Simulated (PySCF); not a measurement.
C2H9FInN, singlet, at a GFN2-xTB geometry (such geometries of metal compounds can be far from the true shape) (core potentials on In). Base run: DF-B3LYP/def2-SV(P) (PySCF).

The PySCF input:
```python
from pyscf import gto, scf, dft

mol = gto.M(
    atom='''
In   -0.19723020   -0.01882928    0.17711496
F     0.55642047    1.80712501   -0.27333268
C     0.79803014   -0.70744098    2.04441434
H     1.68795190   -0.09896459    2.17506753
H     1.06982848   -1.75497943    1.95393930
H     0.13897241   -0.57575688    2.89796771
C    -2.02584665   -0.30715011   -1.05761949
H    -1.98664489    0.42191774   -1.86148378
H    -2.91833863   -0.14237618   -0.46049408
H    -2.04226662   -1.31383297   -1.46470289
N     1.52739627   -0.59624386   -1.46737595
H     2.36841115   -1.08296089   -1.17523454
H     1.75085157    0.39296199   -1.54314564
H     1.26285520   -0.92624585   -2.38968978
''',
    basis='def2-sv(p)',
    ecp={'In': 'def2-sv(p)'},
    verbose=4,
    max_memory=1800,
)

mf = dft.RKS(mol)
mf.xc = 'b3lyp'
mf = mf.density_fit(auxbasis='def2-universal-jkfit')
mf.kernel()
```

The job was repeated with other settings on one machine. Differences are taken from the largest basis of the def2 family in the series, which isn't the basis-set limit (def2-TZVPP: -6.794 eV). The cheapest run took about 23 core-seconds (a rough figure).

| setting | basis functions | cost, times the cheapest (rough) | difference in HOMO energy (eV) |
|---|---|---|---|
| def2-SV(P) | 100 | 1 | 0.201 |
| def2-SVP | 127 | 1 | 0.183 |
| def2-TZVP | 228 | 2 | 0.004 |
| def2-TZVPP | 300 | 3 | reference |

Times come from a shared machine, hold the start-up and are rough.
